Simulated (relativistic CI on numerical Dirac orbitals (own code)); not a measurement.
**One change at a time: Rn²⁵⁺**

Base calculation: Dirac-Coulomb-Breit CI, separate exchange-only KLI orbitals for each configuration, QED by a radiative potential, unscaled Slater integrals.

CI space (outside the closed core [Kr]): 4d¹⁰4f¹⁴5s, 4d¹⁰4f¹⁴5p, 4d¹⁰4f¹³5s², 4d¹⁰4f¹⁴5d, 4d¹⁰4f¹³5s5p, 4d¹⁰4f¹⁴5f, 4d¹⁰4f¹⁴5g, 4d¹⁰4f¹³5s5d, 4d¹⁰4f¹⁴6s, 4d¹⁰4f¹⁴6p, 4d⁹4f¹⁴5s², 4d¹⁰4f¹³5s5f, 4d¹⁰4f¹³5s6s, 4d¹⁰4f¹⁴6d, 4d¹⁰4f¹³5s6p, 4d⁹4f¹⁴5s5p, 4d¹⁰4f¹⁴6f, 4d¹⁰4f¹⁴7s, 4d¹⁰4f¹³5s5g, 4d¹⁰4f¹³5s6d. Double excitations out of closed p, d and f shells are left out; levels of such configurations are missing from the list, as are those of other unlisted configurations, and high levels can miss mixing partners.

Variants: (1) valence Slater integrals scaled by 0.9; (2) Breit term removed; (3) one mean potential for all configurations. Shifts of the energy above 4d¹⁰4f¹⁴5s ²S1/2, in cm⁻¹, for the lowest level and the first level of each name with at least 55 % of one term (blank where a level changes its place among those of its configuration and J or its character, or is not in the variant):

```csv
Level,Base,Δ(1),Δ(2),Δ(3)
4d¹⁰4f¹⁴5s ²S1/2,0,0,0,0
4d¹⁰4f¹⁴5p ²P°1/2,449499,+395,-3057,+688
4d¹⁰4f¹³5s² ²F°7/2,648030,+543,-5655,+4315
4d¹⁰4f¹³5s² ²F°5/2,705663,+467,-3541,+4901
4d¹⁰4f¹⁴5p ²P°3/2,814833,+392,+803,+162
4d¹⁰4f¹³5s5p ⁴G5/2,1097793,+3771,-6963,+5186
4d¹⁰4f¹³5s5p ⁴G11/2,1403459,+3913,-4921,+5742
4d¹⁰4f¹³5s5p ²D3/2,1413899,+3075,-5197,+5936
4d¹⁰4f¹³5s5p ⁴F9/2,1423987,+1835,-5047,+5874
4d¹⁰4f¹³5s5p ⁴D1/2,1452114,+4789,-3237,+6334
4d¹⁰4f¹³5s5p ²G9/2,1470486,+2654,-2878,+6468
4d¹⁰4f¹³5s5p ²F7/2,1514330,,-5072,+5943
4d¹⁰4f¹⁴5d ²D3/2,1522208,+41,+1657,+566
4d¹⁰4f¹³5s5p ²F5/2,1571704,,-2983,+6548
```

At this charge transitions that keep the count of f electrons are usually good to a few per cent. Levels that differ in their count of f electrons can be misplaced by several ten thousand cm⁻¹, since the correlation energy of f electrons is missing or only estimated; rates across such gaps can be off by orders of magnitude.

Ionisation energy from one configuration of each of the two ions, the ground ones as tabulated or assumed: base 774.938 eV; Breit term removed 775.646 eV. The NIST ASD value (theoretical) is 800 ± 40 eV.

LS names give the leading component of a level, which can be under half, so a name can repeat, a term be missing and a line seem to break the LS rules.

Time and hardware: 4 timed runs behind this needed 0.76 to 1.6 s of wall time each, on one thread of Intel Xeon 6975P-C (Granite Rapids). The hosts were shared with other jobs, which can slow a run.
